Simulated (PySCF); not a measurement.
# Bonding in `CC(=O)[SiH2]N([SiH3])[SiH3]`

Species: C2H11NOSi3.
Numbering: `[CH3:1][C:2](=[O:3])[SiH2:4][N:5]([SiH3:6])[SiH3:7]` (hydrogens: H8, H9, H10 on C1; H11, H12 on Si4; H13, H14, H15 on Si6; H16, H17, H18 on Si7)

Geometry (GFN2-xTB, Å), atoms numbered from 1 in this order:
```xyz
18
C2H11NOSi3 angstrom
C      3.012   -0.756   -0.135
C      1.519   -0.738    0.003
O      0.932   -1.569    0.663
Si     0.545    0.636   -0.892
N     -1.099    0.328   -0.514
Si    -2.232    1.489   -1.157
Si    -1.601   -1.033    0.515
H      3.458   -1.584    0.411
H      3.264   -0.828   -1.191
H      3.409    0.188    0.233
H      0.837    0.527   -2.328
H      1.033    1.929   -0.390
H     -2.037    2.769   -0.470
H     -3.586    0.988   -0.968
H     -1.930    1.661   -2.580
H     -1.139   -0.822    1.881
H     -1.326   -2.292   -0.168
H     -3.067   -0.887    0.546
```

Bond orders from the PBE0/pcSseg-1 density (PySCF). The structure is a single GFN2-xTB conformer in the gas phase; no vibrational or solvent corrections. GFN2-xTB frequencies show an imaginary mode (34i cm⁻¹), so this geometry is no minimum at that level.

Q: Where do the orders between heavy atoms depart from those drawn in the SMILES?

A: The largest departure is 0.196, at N5–Si7 (drawn single, 0.804). Drawn single, order below 0.88: C2–Si4 (0.815) and N5–Si7 (0.804).

Q: Give the Mayer order of every bond, beside its length.

A: 
```json
{"bond": "C1–C2", "drawn as": "single", "length (Å)": "1.500", "Mayer order": "1.000"}
{"bond": "C2–O3", "drawn as": "double", "length (Å)": "1.213", "Mayer order": "1.887"}
{"bond": "C2–Si4", "drawn as": "single", "length (Å)": "1.908", "Mayer order": "0.815"}
{"bond": "Si4–N5", "drawn as": "single", "length (Å)": "1.716", "Mayer order": "0.990"}
{"bond": "N5–Si6", "drawn as": "single", "length (Å)": "1.745", "Mayer order": "0.890"}
{"bond": "N5–Si7", "drawn as": "single", "length (Å)": "1.778", "Mayer order": "0.804"}
{"bond": "C1–H8", "drawn as": "single", "length (Å)": "1.088", "Mayer order": "0.953"}
{"bond": "C1–H9", "drawn as": "single", "length (Å)": "1.088", "Mayer order": "0.939"}
{"bond": "C1–H10", "drawn as": "single", "length (Å)": "1.088", "Mayer order": "0.938"}
{"bond": "Si4–H11", "drawn as": "single", "length (Å)": "1.469", "Mayer order": "0.914"}
{"bond": "Si4–H12", "drawn as": "single", "length (Å)": "1.470", "Mayer order": "0.910"}
{"bond": "Si6–H13", "drawn as": "single", "length (Å)": "1.466", "Mayer order": "0.933"}
{"bond": "Si6–H14", "drawn as": "single", "length (Å)": "1.456", "Mayer order": "0.952"}
{"bond": "Si6–H15", "drawn as": "single", "length (Å)": "1.465", "Mayer order": "0.931"}
{"bond": "Si7–H16", "drawn as": "single", "length (Å)": "1.458", "Mayer order": "0.938"}
{"bond": "Si7–H17", "drawn as": "single", "length (Å)": "1.458", "Mayer order": "0.939"}
{"bond": "Si7–H18", "drawn as": "single", "length (Å)": "1.473", "Mayer order": "0.907"}
```

By pair of heavy elements: N–Si: lowest N5–Si7 (0.804, 1.778 Å), highest Si4–N5 (0.990, 1.716 Å).

Q: Sum the orders of all bonds at each heavy atom with more than one neighbour and set the sums beside the valence in the SMILES.

A: C1 3.830 (drawn 4), C2 3.702 (drawn 4), Si4 3.629 (drawn 4), N5 2.684 (drawn 3), Si6 3.706 (drawn 4), Si7 3.588 (drawn 4). Orders between atoms that aren't bonded are not in these sums.

The Mayer order sums products of elements of PS (density times overlap matrix) between the two atoms' basis functions, so it depends on the basis set.

The PBE0/pcSseg-1 NMR shielding run behind this (18 atoms in its input) took 60 s on one thread of Arm Neoverse N1, with a peak memory of 0.87 GiB. The host was shared, so the time is rough.
